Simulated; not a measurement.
The numbers below are computed, except where a source is named.
All-electron atom: Lv I in [Rn] 5f14 6d10 7s1 7p4 7d1 (a chosen configuration; the ground configuration is not known). Level of theory: Dirac Kohn-Sham, HCTH/407, spin-unpolarised, spherical densities, point nucleus; open shells are shared between the two j in proportion to 2j + 1 (a radial shooting solver on a logarithmic mesh with Libxc functionals).

Spin-orbit splittings of the eigenvalues, e(l+1/2) - e(l-1/2), with zeta = 2 splitting/(2l+1) and mean radii in bohr:

shell,occ.,splitting (eV),zeta (eV),<r> j=l-1/2,<r> j=l+1/2
2p,6,13440,8963,0.02853,0.04281
3p,6,3278,2185,0.09168,0.1172
3d,10,526.8,210.7,0.09962,0.1063
4p,6,946.5,631.0,0.2091,0.2552
4d,10,144.7,57.88,0.2461,0.2578
4f,14,43.13,12.32,0.2366,0.2421
5p,6,278.8,185.9,0.4259,0.5143
5d,10,37.94,15.18,0.5390,0.5640
5f,14,8.587,2.453,0.6330,0.6478
6p,6,64.04,42.69,0.8866,1.104
6d,10,5.751,2.301,1.343,1.431
7p,4,7.857,5.238,2.220,3.015
7d,1,0.09408,0.03763,7.578,8.445

The run behind this took 0.36 s of wall time on one thread (processor not recorded).
